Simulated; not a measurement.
Rn VIII, configuration [Kr] 4d10 4f14 5s1 5p6 5d10 6s2 (not the ground configuration). Method: scalar-relativistic Kohn-Sham, PBEsol, spin-polarised, spherical densities, finite nucleus; open shells are filled with parallel spins first (spin-orbit coupling, left out, can overturn this in heavy ions); Fermi nuclear charge, rms radius 5.6915 fm; computed with a radial shooting solver on a logarithmic mesh with Libxc functionals.

Unscreened Slater integrals over Kohn-Sham orbitals (cm^-1). They are taken over the spin-up orbitals.

\begin{tabular}{lr}
integral & value \\ \hline
F0(6s,6s) & 121850 \\
F0(6s,5d) & 141500 \\
G2(6s,5d) & 27095 \\
F0(6s,5p) & 146380 \\
G1(6s,5p) & 13571 \\
F0(6s,5s) & 149060 \\
G0(6s,5s) & 8225.8 \\
F0(5d,5d) & 192250 \\
F2(5d,5d) & 102310 \\
F4(5d,5d) & 69501 \\
F0(5d,5p) & 208070 \\
F2(5d,5p) & 108420 \\
G1(5d,5p) & 134360 \\
G3(5d,5p) & 84582 \\
F0(5d,5s) & 216630 \\
G2(5d,5s) & 93399 \\
F0(5p,5p) & 229800 \\
F2(5p,5p) & 124310 \\
F0(5p,5s) & 242420 \\
G1(5p,5s) & 161910 \\
F0(5s,5s) & 258280 \\
\end{tabular}

Cost: the calculation behind this took 0.29 s on one thread (processor not recorded).
